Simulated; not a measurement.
C2H5S (SMILES [CH2]CS), doublet, at a GFN2-xTB geometry; PBE/6-31G*.

Here is a job for the program.
Input:
```yaml
crystal:
  periodic: [false, false, false]
  atoms:
    - {symbol: C, position_ang: [-1.54534940, 0.51607160, 0.35450687]}
    - {symbol: C, position_ang: [-0.55393707, -0.47980894, 0.59314102]}
    - {symbol: S, position_ang: [1.00192786, -0.07791007, -0.49768781]}
    - {symbol: H, position_ang: [-1.53715990, 1.43734674, 0.90785855]}
    - {symbol: H, position_ang: [-2.16681881, 0.46430765, -0.51953658]}
    - {symbol: H, position_ang: [-0.80548590, -1.47118096, 0.22673465]}
    - {symbol: H, position_ang: [-0.15648128, -0.51017902, 1.60324690]}
    - {symbol: H, position_ang: [1.23081891, 1.10869065, 0.05881412]}
basis:
  gaussian:
    orbitals: 6-31G*
hamiltonian:
  xc: pbe
magnetization: {spin_polarized: true, initial_magnetization: 1}
```

Output, abridged:

```
Functional definition: PBE
768 factors; their error is unknown
mean field evaluation 1: about -12972.6330 eV, gradient 3.9e1 eV
mean field evaluation 2: about -12939.2668 eV, gradient 7.3e1 eV
mean field evaluation 4: about -12980.2101 eV, gradient 9.1e0 eV
mean field evaluation 8: about -12980.7629 eV, gradient 1.3e-1 eV
mean field evaluation 16: about -12980.7085 eV, gradient 1.4e-3 eV
mean field -12980.70847645 eV, -477.0322378693 hartree, gradient 9.6e-6 eV, S^2 0.754851; 0 other end points of the search recorded, 0 dependent functions left out
reference -12980.70850000 eV, -477.0322387348 hartree; 17, 16 occupied and 42, 43 virtual orbitals, 768 factors
Total energy: -12980.70850000 eV, -477.0322387348 hartree
```
